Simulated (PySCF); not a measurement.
# Löwdin shares of the frontier orbitals

Species: C₆H₅NP₂.
SMILES with atom numbers: `[CH3:1][c:2]1[cH:3][p:4][cH:5][p:6][c:7]1[C:8]#[N:9]` (hydrogens: H10, H11, H12 on C1; H13 on C3; H14 on C5)

Level of theory: PySCF, TDDFT CAM-B3LYP/def2-SVPD, vertical, gas phase, core orbitals frozen in the response. Geometry: GFN2-xTB; no solvent, vibrations or thermal averaging.

Frontier orbitals with the atoms that hold most of them (Löwdin shares over 4%, at most four atoms; ? is withheld):

```json
{"orbital": "HOMO-3", "ε (eV)": "-10.23", "atoms": "P6 23%, P4 20%, C5 11%, C7 10%"}
{"orbital": "HOMO-2", "ε (eV)": "-9.33", "atoms": "C5 30%, C2 15%, P6 15%, C3 12%"}
{"orbital": "HOMO-1", "ε (eV)": "-9.25", "atoms": "?"}
{"orbital": "HOMO", "ε (eV)": "-8.75", "atoms": "C7 20%, P4 18%, C3 15%, P6 13%"}
{"orbital": "LUMO", "ε (eV)": "?", "atoms": "?"}
{"orbital": "LUMO+1", "ε (eV)": "-1.17", "atoms": "P6 24%, C5 23%, C2 14%, P4 13%"}
{"orbital": "LUMO+2", "ε (eV)": "1.06", "atoms": "C1 17%, C3 16%, P4 10%, H13 9%"}
```

(1) Which atoms hold the HOMO-1, and with what shares?

(2) Which atoms hold the LUMO, and with what shares?

(3) What is the LUMO energy, and the HOMO–LUMO gap?

Results:

(1) P4 (bonded to 2 C) 39%; P6 (bonded to 2 C) 34%; C5 (bonded to 2 P and H) 11%; C3 (bonded to C, P and H) 6%. By element: phosphorus 73%, carbon 17% or more.

(2) P4 (bonded to 2 C) 24%; P6 (bonded to 2 C) 17%; C7 (bonded to 2 C and P) 15%; C3 (bonded to C, P and H) 13%. By element: phosphorus 41%, carbon 28% or more.

(3) ε(LUMO) = -1.94 eV; the gap is 6.81 eV (0.2501 hartree).

Q: The HOMO–LUMO gap is 6.81 eV. Where does the response calculation put the lowest singlet, and from which orbitals?

A: S1 is at 4.00 eV (f = 0.017), 2.80 eV below the gap, made of HOMO-1→LUMO (98%). Its leading pair isn't HOMO and LUMO; the energies of that pair differ by 7.31 eV. 

Q: One configuration dominates each of S1, S3, S4 and S7. Which, and how do the shares of the two leading atoms of either orbital change from the occupied to the empty one?

A: 
- S1 (4.00 eV, f 0.017), HOMO-1→LUMO (98%): P4 39% → 24%, P6 34% → 17%
- S3 (4.37 eV, f 0.167), HOMO→LUMO (91%): C7 20% → 15%, P4 18% → 24%, P6 13% → 17%
- S4 (4.62 eV, f 0.0002), HOMO-1→LUMO+1 (97%): P4 39% → 13%, P6 34% → 24%, C5 11% → 23%
- S7 (5.57 eV, f 0.293), HOMO-2→LUMO+1 (86%): C5 30% → 23%, C2 15% → 14%, P6 15% → 24%

The run took about 2.4 min of CPU time (with the writing of density and orbital grids) (one thread, shared machine).
